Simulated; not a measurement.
Compare A (`FC[SiH2][SnH2][F]`) with its isomer B (`F[SiH2][CH2][SnH2][F]`).

Gas-phase electronic energies from the program, PBE0-D4/def2-TZVP geometries. CCSD(T)/CBS adds triple-zeta CCSD(T) − MP2 to the extrapolated MP2 energy (def2 sets, frozen cores). Functionals use def2-TZVPP. B3LYP here is the variant with VWN-RPA as its local correlation; programs differ in this. Elements past krypton have def2 core potentials. For Sn outer-core shells are correlated without core-valence functions, which leaves a few kJ/mol of doubt a bond. Each species was taken in one conformer, which may not be the lowest.

A:

```xyz
11

F    -1.602   -0.629   -1.417
C    -0.247   -0.896   -1.566
Si    0.777    0.332   -0.540
Sn   -0.179    0.461    1.840
F    -1.451    1.914    1.800
H     0.000   -0.830   -2.630
H    -0.062   -1.925   -1.241
H     2.182   -0.161   -0.501
H     0.747    1.688   -1.144
H    -1.093   -0.889    2.347
H     0.928    0.936    3.052
```

B:

Z-matrix (Å, degrees):
```
Si
C 1 1.859
F 1 1.606 2 108.3
H 1 1.480 2 111.2 3 -117.4
H 1 1.480 2 111.2 3 117.4
Sn 2 2.130 1 112.1 3 180.0
H 2 1.093 1 109.9 3 59.5
H 2 1.093 1 110.0 3 -59.5
F 6 1.935 2 101.9 1 0.1
H 6 1.703 2 114.8 1 -112.3
H 6 1.702 2 114.7 1 112.5
```

Question: Which is lower in electronic energy at CCSD(T)/CBS, and by how much? (Estimate.)

Answer: Computed: B, by 235.4 kJ/mol.

Question: Give E(B) − E(A) in kJ/mol with CCSD(T)/def2-TZVPP, PBE-D4, MP2/def2-TZVPP, HF/def2-TZVPP, PBE0-D4, B2PLYP, B3LYP. (Best estimate.)

Answer: The calculation gave: CCSD(T)/def2-TZVPP -232.8, PBE-D4 -197.8, MP2/def2-TZVPP -249.2, HF/def2-TZVPP -229.3, PBE0-D4 -208.5, B2PLYP -226.2, B3LYP -211.4. None reverses the order clearly.

Largest T1 diagnostic: 0.013.

From PBE to PBE0 (25 % exact exchange), in def2-TZVPP and without D4, E(B) − E(A) moves by −11.1 kJ/mol. In def2-TZVPP, CCSD(T) changes the Hartree–Fock value by −3.6 kJ/mol (the triples alone add +0.2 kJ/mol) and MP2 changes it by −19.9 kJ/mol.

Wall-clock times of runs on species here (11 atoms): PBE-D4/def2-TZVPP single point (2 runs), 4.2 to 4.4 s each on 2 threads; CCSD(T)/def2-TZVPP single point (2 runs), 4.4 to 4.7 s each on one NVIDIA H100 GPU, with 2 threads; PBE0-D4/def2-TZVPP single point (2 runs), 6 s each on 2 threads; PBE0-D4/def2-TZVP relaxation (2 runs), 20 to 38 s each on one NVIDIA H100 GPU, with 2 threads. The processor was AMD EPYC 7R13. The hosts and some GPUs were shared, so the times are rough. The program was a development build.
